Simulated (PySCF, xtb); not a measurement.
C4H7BO2, SMILES C=C=COB(C)O.

GFN2-xTB run with xtb 6.7.1 at its own geometry gives an orbital gap of 4.75 eV and a dipole moment of 1.44 D.

Geometry optimised at B3LYP-D3(BJ)/def2-SVP. The structure was generated by enumeration, and PubChem lists no compound with its InChIKey, so it may never have been made. Other conformers were not sampled.

Question: What does ωB97X/def2-TZVP in PySCF give? (An estimate is asked for; the answer gives what the named calculation found.)

Answer: gap 11.19 eV (levels -9.04 and 2.15 eV), dipole 1.75 D.
